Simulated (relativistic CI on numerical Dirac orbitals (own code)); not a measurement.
Line list: Forbidden lines, Rg49+

Computed by Dirac-Coulomb-Breit CI, separate exchange-only KLI orbitals for each configuration, a model potential for QED, unscaled Slater integrals (own radial code, finite nucleus).

CI space (outside the closed core [Kr] 4d10): 4f¹⁴5s², 4f¹⁴5s5p, 4f¹⁴5s5d, 4f¹⁴5s5f, 4f¹⁴5s5g, 4f¹⁴5p5d, 4f¹³5s²5p, 4f¹⁴5p², 4f¹³5p³, 4f¹⁴5d², 4f¹³5p5d², 4f¹⁴5f², 4f¹³5p5f², 4f¹⁴5p5f, 4f¹³5p²5f. Double excitations out of closed p, d and f shells are left out; levels of such configurations are missing from the list, as are those of other unlisted configurations, and high levels can miss mixing partners.

| λ vac (nm) | Lower | Upper | Type | A (s⁻¹) | log gf |
| --- | --- | --- | --- | --- | --- |
| 1.5834 | 4f¹⁴5p² ³P0 [4] | 4f¹³5p³ ³F2 [57] | E2 | 2.38e+08 | -4.35 |
| 1.5948 | 4f¹⁴5s² ¹S0 [1] | 4f¹³5s²5p ³F2 [29] | E2 | 2.04e+08 | -4.41 |
| 1.6563 | 4f¹⁴5p² ³P1 [9] | 4f¹³5p³ ³F2 [79] | E2 | 4.97e+08 | -3.99 |
| 1.6569 | 4f¹⁴5p² ³P1 [9] | 4f¹³5p³ ³F3 [78] | E2 | 7.92e+08 | -3.64 |
| 1.6632 | 4f¹⁴5p² ¹D2 [10] | 4f¹³5p³ ³F4 [77] | E2 | 1.18e+08 | -4.36 |
| 1.6639 | 4f¹⁴5p² ³P0 [4] | 4f¹³5p³ ³D2 [48] | E2 | 8.83e+08 | -3.74 |
| 1.6751 | 4f¹⁴5s² ¹S0 [1] | 4f¹³5s²5p ¹D2 [22] | E2 | 8.31e+08 | -3.76 |
| 2.3376 | 4f¹⁴5p² ³P1 [9] | 4f¹³5p³ ³F3 [58] | E2 | 4.76e+07 | -4.56 |
| 2.3445 | 4f¹⁴5p² ³P1 [9] | 4f¹³5p³ ³F2 [57] | E2 | 7.83e+07 | -4.49 |
| 2.3446 | 4f¹⁴5p² ¹D2 [10] | 4f¹³5p³ ³F3 [58] | E2 | 6.23e+07 | -4.44 |
| 2.3580 | 4f¹⁴5p² ¹D2 [10] | 4f¹³5p³ ³G4 [56] | E2 | 1.16e+08 | -4.06 |
| 2.3628 | 4f¹⁴5p² ³P1 [9] | 4f¹³5p³ ³D1 [55] | E2 | 9.29e+07 | -4.63 |
| 4.6549 | 4f¹³5s²5p ³D3 [7] | 4f¹³5s²5p ³F4 [25] | M1 | 3.02e+07 | -4.05 |
| 4.6664 | 4f¹³5s²5p ³G4 [8] | 4f¹³5s²5p ³F4 [25] | M1 | 4.21e+07 | -3.91 |
| 4.6883 | 4f¹³5s²5p ³D3 [7] | 4f¹³5s²5p ¹F3 [24] | M1 | 5.39e+07 | -3.91 |
| 4.7136 | 4f¹³5s²5p ³G3 [11] | 4f¹³5s²5p ³G4 [28] | M1 | 7.17e+07 | -3.67 |
| 4.7329 | 4f¹³5s²5p ³D3 [7] | 4f¹³5s²5p ³G5 [21] | E2 | 3.22e+07 | -3.92 |
| 4.7449 | 4f¹³5s²5p ³G4 [8] | 4f¹³5s²5p ³G5 [21] | M1 | 7.10e+07 | -3.58 |
| 4.8309 | 4f¹³5p³ ³G5 [47] | 4f¹³5p³ ⁵F5 [76] | M1 | 9.37e+07 | -3.44 |
| 4.8825 | 4f¹⁴5s5p ³P°1 [3] | 4f¹⁴5s5p ³P°2 [5] | M1 | 6.82e+07 | -3.91 |

Terms are leading LS components. Brackets give the number of a level in order of energy, since labels repeat. The list gives strong lines, with weight on those to low levels, among the lowest 200 of 1752 levels, so that lines to higher ones, which can be the strongest, are missing. Levels whose partners in the same complex of configurations lie outside the list can be far off, and so can their lines. Rates are taken at the computed energies, electric ones in the length gauge.

At this charge energies of transitions that change n are usually good to better than 1 %, and those within a shell (Δn = 0) to a few per cent.

LS names give the leading component of a level, which can be under half, so a name can repeat, a term be missing and a line seem to break the LS rules.

Time and hardware: the calculation behind this took 3 s (wall time) on one thread of Intel Xeon Platinum 8259CL (Skylake/Cascade Lake). The host was shared, so the time is rough.
